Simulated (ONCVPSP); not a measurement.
# silicon (Si): ONCV pseudisation with PBE, scalar-relativistic reference atom.

| Item | Value |
| --- | --- |
| Element | silicon (Si) |
| Generator | ONCVPSP 4.0.1 |
| Type | optimised norm-conserving Vanderbilt (ONCV) |
| Functional | PBE |
| Relativity | scalar-relativistic |
| Frozen core | [Ne] |
| Valence charge | 4 |
| Reference configuration | 3s1 3p3 |
| Partial waves | 3s: rc 1.30 bohr, ncon 4, nbas 8, qcut 5.5 1/bohr, 2 projectors, debl 2 Ha; 3p: rc 1.50 bohr, ncon 4, nbas 8, qcut 5.2 1/bohr, 2 projectors, debl 1.3 Ha |
| Local potential | polynomial inside 1.05 bohr (lpopt 5, dvloc0 3 Ha) |
| Core correction | Teter function, fcfact 1.75, rcfact 1.35 |

All-electron outer shells of the reference configuration (PBE, scalar-relativistic, ld1.x):

| shell | level (eV) | outermost node (bohr) | outermost maximum (bohr) |
| --- | --- | --- | --- |
| 2s | -141.15 | 0.15 | 0.45 |
| 2p | -97.20 | – | 0.39 |
| 3s | -11.56 | 0.72 | 1.77 |
| 3p | -4.67 | 0.72 | 2.11 |

Question: Is a potential produced?

Answer: No. ONCVPSP 4.0.1 stopped with "optimize: ERROR ps0norm > uunorm, code will stop": the continuity conditions at rc already need more norm inside rc than the all-electron wave has, so norm conservation cannot be met. It happened in the s channel.

Cost: the ONCVPSP run behind this lasted 0.36 s of wall time on one thread (processor not recorded).
